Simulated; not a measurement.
O II, 7 electrons, occupied as 1s1.75 2s2 2p3.25 (fractional occupations, a model configuration).

All-electron calculation, Dirac Kohn-Sham, B86b exchange with PBE correlation, spin-unpolarised, spherical densities, point nucleus; open shells fill j = l - 1/2 first. Program: a radial shooting solver on a logarithmic mesh with Libxc functionals.

Energy parts (eV):
part                     energy
total                 -1896.902
kinetic                1894.833
electron-nucleus      -4415.580
Hartree                 826.617
exchange-correlation   -202.771

Orbitals (lengths in bohr, moments of r in powers of bohr; r(90%) holds 90 % of the orbital's charge):
\begin{tabular}{lrrrr}
orbital & occ. & eigenvalue (eV) & <r^4> & r(90%) \\ \hline
1s1/2 & 1.75 & -549.9268 & 0.007230 & 0.353 \\
2s1/2 & 2 & -40.7855 & 3.524 & 1.69 \\
2p1/2 & 2 & -25.6278 & 5.028 & 1.83 \\
2p3/2 & 1.25 & -25.5784 & 5.053 & 1.83 \\
\end{tabular}

The highest occupied level is 2p3/2 at -25.578 eV. The density falls to 0.001 e/bohr^3 at r = 2.85 bohr.

The run behind this took 0.05 s (wall time) on one thread (processor not recorded).
